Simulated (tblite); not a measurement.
C4H9ClO2Si2.
Atom-mapped SMILES: `[CH3:1][C:2](=[O:3])[C@@H:4]1[CH2:5][Si@H:6]([Cl:7])[O:8][SiH2:9]1` (hydrogens: H10, H11, H12 on C1; H13 on C4; H14, H15 on C5; H16 on Si6; H17, H18 on Si9)

Computed geometry: GFN2-xTB, gas phase.

(1) List the bond lengths, angles and torsions at this level.

Answers

(1) 
```csv
bond,length (Å),order
C1–C2,1.512,single
C2=O3,1.209,double
C2–C4,1.492,single
C4–C5,1.536,single
C5–Si6,1.903,single
Si6–Cl7,1.993,single
Si6–O8,1.645,single
O8–Si9,1.629,single
C4–Si9,1.935,single
"C1–H10, C1–H11, C1–H12",1.088,single
C4–H13,1.092,single
C5–H14,1.090,single
C5–H15,1.095,single
Si6–H16,1.455,single
Si9–H17,1.457,single
Si9–H18,1.454,single
```

Bonds in one row agree within 0.01 Å and their mean is given. Orders are formal, as drawn. A selection of angles:
```csv
angle,degrees
C2–C1–H10,110.1
C2–C1–H12,110.6
H10–C1–H11,108.6
H11–C1–H12,108.5
C1–C2–O3,122.2
C1–C2–C4,114.4
O3–C2–C4,123.3
C2–C4–C5,113.4
C2–C4–Si9,108.6
C2–C4–H13,109.4
C5–C4–Si9,107.1
C5–C4–H13,110.3
Si9–C4–H13,107.8
C4–C5–Si6,108.5
C4–C5–H14,110.2
C4–C5–H15,107.6
Si6–C5–H14,114.0
Si6–C5–H15,110.1
H14–C5–H15,106.2
C5–Si6–Cl7,114.6
C5–Si6–O8,98.7
C5–Si6–H16,116.7
Cl7–Si6–O8,108.1
Cl7–Si6–H16,111.7
O8–Si6–H16,105.4
Si6–O8–Si9,120.5
O8–Si9–H17,106.8
O8–Si9–H18,108.8
C4–Si9–O8,98.1
C4–Si9–H17,111.5
C4–Si9–H18,113.7
H17–Si9–H18,116.0
```

Torsions: C1–C2–C4–C5 -157° (antiperiplanar); C2–C4–C5–Si6 -147° (anticlinal); C4–C5–Si6–Cl7 135° (anticlinal); C5–Si6–O8–Si9 -3° (synperiplanar); Si6–O8–Si9–C4 -11° (synperiplanar); C2–C4–Si9–O8 147° (anticlinal).

Si6 (chlorine-bound silicon) is distorted tetrahedral (angles from 98.7° to 116.7°). The 5-membered ring C4–C5–Si6–O8–Si9 has internal angles of 98.1° to 120.5°; it is puckered, 0.13 Å rms from its mean plane, widest ring torsion 27°. The 2 C–Si bonds span 1.903 Å (C5–Si6, drawn single) to 1.935 Å (C4–Si9, drawn single), a spread of 0.032 Å. Si9 (oxygen-bound silicon) is distorted tetrahedral (angles from 98.1° to 116.0°). The 3 C–C bonds span 1.492 Å (C2–C4, drawn single) to 1.536 Å (C4–C5, drawn single), a spread of 0.044 Å. Of the pairs four or more bonds apart, O3···H15 is among the closest relative to their van der Waals radii: 2.36 Å, 87 % of the sum of Bondi's values.

Point group: C1 (no symmetry element, even within 0.4 Å). Its GFN2-xTB frequencies are all real (lowest 40 cm⁻¹). One conformer, not necessarily the lowest. 3 starts were optimised and ended at 0.00, 0.49 and 0.87 kcal/mol (GFN2-xTB); the lowest of these is shown.

Hardware: one thread, Arm Neoverse V1 (aarch64) (shared host). Cost: 1.3 s. This is the geometry optimisation.
